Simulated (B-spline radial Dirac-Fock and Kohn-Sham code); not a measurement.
# Binding energies of Np

System: the Np atom, [Rn] 5f2 6d3 7s2 (not the ground configuration); nuclear rms radius 5.7436 fm (A = 237).

Calculated with a radial finite-basis atomic code, using multi-electron Dirac-Fock with separately optimised hole states, Breit and Lamb-shift corrections added in first order. Electron correlation is not included. Energies are counted from the vacuum level.

All terms are in eV, carry their sign (relaxation lowers the binding energy) and add up to the binding energy; ⟨r⟩ is the mean radius of the orbital in the initial state.

```tsv
subshell	−ε (Koopmans)	relaxation	Gaunt	retardation	self-energy	vacuum polarisation	binding energy	⟨r⟩ (bohr)
K (1s)	119551.2	-106.73	-551.77	53.40	-356.59	90.51	118680.1	0.013
L1 (2s)	22620.5	-64.30	-67.33	5.24	-58.67	14.38	22449.8	0.056
L2 (2p1/2)	21794.0	-70.23	-113.57	10.77	-5.39	1.74	21617.3	0.045
L3 (2p3/2)	17750.6	-63.92	-71.57	17.14	-5.37	-0.43	17626.5	0.055
M1 (3s)	5825.6	-36.82	-13.28	1.03	-13.78	3.36	5766.1	0.145
M2 (3p1/2)	5450.4	-38.46	-22.47	1.73	-1.60	0.45	5390.1	0.136
M3 (3p3/2)	4506.7	-34.99	-13.65	3.46	-1.41	-0.14	4459.9	0.154
M4 (3d3/2)	3916.9	-38.76	-9.97	0.97	0.90	-0.15	3869.9	0.133
M5 (3d5/2)	3728.0	-37.63	-6.96	1.06	0.42	-0.14	3684.8	0.139
N1 (4s)	1549.3	-17.72	-2.99	0.23	-3.66	0.90	1526.1	0.314
N2 (4p1/2)	1378.5	-17.89	-5.20	0.38	-0.34	0.11	1355.6	0.313
N3 (4p3/2)	1128.0	-16.09	-2.81	0.82	-0.29	-0.05	1109.6	0.348
N4 (4d3/2)	855.4	-16.39	-1.56	0.12	0.29	-0.05	837.8	0.345
N5 (4d5/2)	809.1	-15.86	-0.85	0.15	0.17	-0.05	792.7	0.355
N6 (4f5/2)	449.6	-16.72	0.17	-0.11	0.26	-0.04	433.2	0.344
N7 (4f7/2)	437.6	-16.43	0.49	-0.10	0.21	-0.04	421.7	0.349
O1 (5s)	369.7	-7.92	-0.59	0.03	-0.88	0.22	360.6	0.656
O2 (5p1/2)	300.2	-7.68	-1.05	0.06	-0.04	0.02	291.6	0.682
O3 (5p3/2)	240.2	-6.86	-0.48	0.17	-0.03	-0.02	232.9	0.756
O4 (5d3/2)	134.4	-6.22	-0.12	0.00	0.09	-0.02	128.1	0.842
O5 (5d5/2)	125.1	-5.98	0.01	0.01	0.07	-0.02	119.2	0.868
O6,7 (5f)	18.18	-3.83	0.16	-0.03	0.05	-0.01	14.53	1.264
P1 (6s)	67.03	-2.83	-0.10	0.00	-0.18	0.04	63.97	1.429
P2 (6p1/2)	43.83	-2.55	-0.17	0.01	0.01	0.00	41.12	1.575
P3 (6p3/2)	32.37	-2.04	-0.06	0.03	0.01	-0.01	30.30	1.789
P4,5 (6d)	7.04	-0.90	0.01	0.00	0.02	0.00	6.16	2.793
Q1 (7s)	6.37	-0.31	-0.01	0.00	-0.02	0.00	6.04	3.944
```

For the deepest level, K (1s), the Breit terms make up -0.420 % of the binding energy, QED -0.224 % and orbital relaxation -0.090 %.

Spin-orbit splittings: 2p 3990.8 eV, 3p 930.1 eV, 3d 185.1 eV, 4p 246.0 eV, 4d 45.09 eV, 4f 11.44 eV, 5p 58.61 eV, 5d 8.89 eV.
